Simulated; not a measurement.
Results of a calculation; reference values are marked as such.
All-electron atom: Pa in [Rn] 5f2 7s2 7f1 (not the ground configuration). Level of theory: scalar-relativistic Kohn-Sham, PBE, spin-polarised, spherical densities, finite nucleus; open shells are filled with parallel spins first (spin-orbit coupling, left out, can overturn this in heavy ions); Fermi nuclear charge, rms radius 5.6995 fm (a radial shooting solver on a logarithmic mesh with Libxc functionals).

Unscreened Slater integrals over Kohn-Sham orbitals (eV). They are taken over the spin-up orbitals.

| integral | value |
|---|---|
| F0(7f,7f) | 0.91149 |
| F2(7f,7f) | 0.45775 |
| F4(7f,7f) | 0.32442 |
| F6(7f,7f) | 0.25334 |
| F0(7f,7s) | 1.3694 |
| G3(7f,7s) | 0.058130 |
| F0(7f,5f) | 1.3861 |
| F2(7f,5f) | 0.049850 |
| F4(7f,5f) | 0.013841 |
| F6(7f,5f) | 0.0079037 |
| G0(7f,5f) | 0.011681 |
| G2(7f,5f) | 0.011317 |
| G4(7f,5f) | 0.0082441 |
| G6(7f,5f) | 0.0062564 |
| F0(7f,6p) | 1.3829 |
| F2(7f,6p) | 0.059095 |
| G2(7f,6p) | 0.0043217 |
| G4(7f,6p) | 0.0039244 |
| F0(7s,7s) | 6.5164 |
| F0(7s,5f) | 8.0900 |
| G3(7s,5f) | 0.68236 |
| F0(7s,6p) | 7.9250 |
| G1(7s,6p) | 0.80724 |
| F0(5f,5f) | 16.239 |
| F2(5f,5f) | 7.8969 |
| F4(5f,5f) | 5.0793 |
| F6(5f,5f) | 3.6994 |
| F0(5f,6p) | 14.285 |
| F2(5f,6p) | 6.7189 |
| G2(5f,6p) | 5.0287 |
| G4(5f,6p) | 3.6152 |
| F0(6p,6p) | 13.282 |
| F2(6p,6p) | 7.2688 |

Derived for the open shells (J is the average intra-shell exchange parameter used in DFT+U). 5f: F4/F2 = 0.643, F6/F2 = 0.468, J = (286 F2 + 195 F4 + 250 F6)/6435 = 0.6486 eV. 7f: F4/F2 = 0.709, F6/F2 = 0.553, J = (286 F2 + 195 F4 + 250 F6)/6435 = 0.04002 eV.

Timing: the run behind this took 0.82 s of wall time on one thread of Arm Neoverse N1. The host was shared with other jobs, which can slow a run.
